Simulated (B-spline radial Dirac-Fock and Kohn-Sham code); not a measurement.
# Auger decay of the 4d5/2 hole in Es

System: neutral einsteinium, [Rn] 5f11 7s1 7p1 (an excited configuration).

Input of the calculation (task.json; shells as n, l, electrons):

```json
{"items": [{
  "Z": 99,
  "q": 0,
  "cfg": [[1, 0, 2], [2, 0, 2], [2, 1, 6], [3, 0, 2], [3, 1, 6], [3, 2, 10], [4, 0, 2], [4, 1, 6], [4, 2, 10], [4, 3, 14], [5, 0, 2], [5, 1, 6], [5, 2, 10], [5, 3, 11], [6, 0, 2], [6, 1, 6], [7, 0, 1], [7, 1, 1]],
  "A": 252,
  "rrms": 5.8505,
  "do": ["binding", "quiet", "decay"],
  "holes": ["K", "L1", "L2", "L3", "M1", "M2", "M3", "M4", "M5", "N1", "N2", "N3", "N4", "N5", "N6", "N7"]
}]}
```

Command: `python xray_run.py task.json out`

Calculated with a B-spline atomic structure program, using a relativistic independent-particle model: LDA orbitals of the hole state, radiative multipoles to third order, Auger rates from the Coulomb interaction with a continuum orbital, Dirac-Fock energies. Kinetic energies are configuration averages from the vacuum level; the two-hole energies are estimated from single-hole states.

```
transition  kinetic energy (eV)  width (meV)  share (%)
   N5-N7O2                    –          973       14.5
   N5-N6O3                    –          110        1.6
   N5-N7O3                    –          835       12.4
   N5-N6O5                    –          752       11.2
   N5-N7O4                    –          836       12.4
   N5-N7O5                    –         1460       21.7
   N5-N7P1                    –          170        2.5
   N5-N7P2                    –          148        2.2
   N5-O1O5                374.6         94.6        1.4
   N5-N7P3                    –          110        1.6
   N5-N7O7                    –          100        1.5
   N5-O2O5                455.5         89.6        1.3
   N5-O3O5                546.7          116        1.7
   N5-O4O5                666.3          118        1.7
   N5-O5O5                680.1          130        1.9
   N5-O5O7                814.5         89.9        1.3
```

A dash stands for an energy that rests on an unreliable hole state.

Coster-Kronig rates are the weakest part of this model and often come out 1.5 to 2.5 times too large. The listed channels hold 91 % of the non-radiative rate. Summed by principal shells, of 6.72 eV in all: NNO 78.2 %, NOO 13.6 %, NNP 6.9 %, NOP 0.9 %, NNQ 0.2 %.
